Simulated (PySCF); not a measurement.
Isomers of C6H12N2, mass 112.100 u with the commonest isotopes. Computed with PBE0/pcSseg-1 in PySCF (dipole) on a GFN2-xTB geometry, gas phase. One conformer each, none proved a minimum here; rigid rotors.

Problem. Order these by rotational constant A, smallest first.
A. `[CH3:1][C:2]([CH3:3])([CH2:4][NH2:5])[CH2:6][C:7]#[N:8]` with C1–C2–C4–N5 178°, C2–C4–N5–H 78° and -164°, C1–C2–C6–C7 -54°
B. `[CH3:1][CH2:2][N:3]1[CH2:4][C@H:5]([CH3:6])[CH:7]=[N:8]1` with C1–C2–N3–C4 -73°
C. `[CH3:1][CH2:2]/[CH:3]=[N:4]\[N:5]=[CH:6]/[CH2:7][CH3:8]` with C1–C2–C3–N4 142°, C3–N4–N5–C6 -102°, N5–C6–C7–C8 143°
D. `[CH3:1][CH:2]([CH3:3])[C@@H:4]1[CH:5]=[N:6][NH:7][CH2:8]1` with C1–C2–C4–C5 -75°, C2–C4–C5–N6 -114°, C5–N6–N7–C8 -12°, N6–N7–C8–C4 16°, C2–C4–C8–N7 108°

Solution. A (2607 MHz), C (3044 MHz), D (3817 MHz), B (4842 MHz).

Problem. Order these by rotational constant B, largest first.
A. `[CH3:1][CH:2]([CH3:3])[C@@H:4]1[CH:5]=[N:6][NH:7][CH2:8]1` with C1–C2–C4–C5 -75°, C2–C4–C5–N6 -114°, C5–N6–N7–C8 -12°, N6–N7–C8–C4 16°, C2–C4–C8–N7 108°
B. `[CH3:1][CH2:2][N:3]1[CH2:4][C@H:5]([CH3:6])[CH:7]=[N:8]1` with C1–C2–N3–C4 -73°
C. `[CH3:1][C:2]([CH3:3])([CH2:4][NH2:5])[CH2:6][C:7]#[N:8]` with C1–C2–C4–N5 178°, C2–C4–N5–H 78° and -164°, C1–C2–C6–C7 -54°
D. `[CH2:1]1[CH2:2][NH:3][N:4]([CH:5]2[CH2:6][CH2:7]2)[CH2:8]1` with N3–N4–C5–C6 154°, C8–C1–C2–N3 -20°, C1–C2–N3–N4 39°, C2–N3–N4–C5 -176°, N4–C5–C6–C7 -114°
E. `[CH3:1][CH2:2]/[CH:3]=[N:4]\[N:5]=[CH:6]/[CH2:7][CH3:8]` with C1–C2–C3–N4 142°, C3–N4–N5–C6 -102°, N5–C6–C7–C8 143°

Solution. C (1635 MHz), A (1509 MHz), D (1429 MHz), B (1325 MHz), E (1084 MHz).

Problem. Order these by out-of-plane moment Σ m c² = (Ia + Ib − Ic)/2, largest first.
A. `[CH3:1][CH2:2][N:3]1[CH2:4][C@H:5]([CH3:6])[CH:7]=[N:8]1` with C1–C2–N3–C4 -73°
B. `[NH2:1][N:2]=[C:3]1[CH2:4][CH2:5][CH2:6][CH2:7][CH2:8]1` with H–N1–N2–C3 24° and 156°, N2–C3–C4–C5 -123°, C3–C4–C5–C6 -56°, C4–C5–C6–C7 58°, C5–C6–C7–C8 -58°
C. `[CH3:1][C:2]([CH3:3])([CH2:4][NH2:5])[CH2:6][C:7]#[N:8]` with C1–C2–C4–N5 178°, C2–C4–N5–H 78° and -164°, C1–C2–C6–C7 -54°
D. `[CH3:1][CH:2]([CH3:3])[C@@H:4]1[CH:5]=[N:6][NH:7][CH2:8]1` with C1–C2–C4–C5 -75°, C2–C4–C5–N6 -114°, C5–N6–N7–C8 -12°, N6–N7–C8–C4 16°, C2–C4–C8–N7 108°
E. `[CH3:1][CH2:2]/[CH:3]=[N:4]\[N:5]=[CH:6]/[CH2:7][CH3:8]` with C1–C2–C3–N4 142°, C3–N4–N5–C6 -102°, N5–C6–C7–C8 143°

Solution. D (60.61 u·Å²), C (59.40 u·Å²), A (33.81 u·Å²), E (28.56 u·Å²), B (23.74 u·Å²).

```csv
SMILES,point group,Ia (u·Å²),Ib (u·Å²),Ic (u·Å²),κ,μa (D),μb (D),μc (D)
CC(C)[C@@H]1C=NNC1,C1,132.41,334.96,346.16,-0.96,0.80,0.93,2.00
CCN1C[C@H](C)C=N1,C1,104.36,381.31,418.05,-0.94,0.54,1.80,0.93
CC(C)(CN)CC#N,C1,193.86,309.08,384.14,-0.51,4.68,0.50,0.36
NN=C1CCCCC1,C1,132.06,335.45,420.03,-0.77,0.11,1.58,1.10
CC/C=N\N=C/CC,C2,166.01,466.39,575.28,-0.81,0.00,2.33,0.00
C1CNN(C2CC2)C1,C1,103.82,353.75,400.12,-0.91,0.21,1.12,1.38
```

Timing: 6 timed runs behind this (PBE0/pcSseg-1 NMR shielding; inputs of 20 atoms) took 31 to 73 s of wall time each (median 45 s), on one thread of Arm Neoverse N1 or Arm Neoverse V1 (where recorded). Some hosts were shared with other jobs.
